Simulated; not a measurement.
Results of a calculation; reference values are marked as such.
All-electron atom: the neon ion Ne2+ in [He] 2s2 2p4.

Level of theory: scalar-relativistic Kohn-Sham, PBEsol, spin-polarised, spherical densities, finite nucleus; open shells are filled with parallel spins first; Fermi nuclear charge, rms radius 3.0055 fm (a radial shooting solver on a logarithmic mesh with Libxc functionals).

Energy parts (hartree):
| part | energy |
|---|---|
| total | -126.35170 |
| kinetic | 126.35558 |
| electron-nucleus | -293.03824 |
| Hartree | 51.20955 |
| exchange-correlation | -10.87859 |

Orbitals (lengths in bohr, moments of r in powers of bohr):
orbital,occ.,eigenvalue (hartree),<r^4>
1s up,1,-32.31986,0.002982
1s down,1,-32.24216,0.002948
2s up,1,-2.93108,1.226
2s down,1,-2.76123,1.333
2p up,3,-2.08411,1.460
2p down,1,-1.90454,1.709

The highest occupied level is 2p down at -51.825 eV. For comparison, the ionisation energy in NIST's Atomic Spectra Database is 63.423 eV (measured). In exact Kohn-Sham theory the highest level is minus the ionisation energy, but local and semilocal functionals leave it too shallow, through self-interaction and a potential that decays too fast; potentials with the right tail come closer. Summed over all electrons, <r^2> = 5.027 bohr^2, which gives a Langevin (diamagnetic) susceptibility term of -3.98 x 10^-6 cm^3/mol. The spin density at the nucleus is -0.159 e/bohr^3 (1s -1.002, 2s 0.843). The density falls to 0.001 e/bohr^3 at r = 2.37 bohr.

Timing: the calculation behind this took 0.1 s of wall time on one thread (processor not recorded).
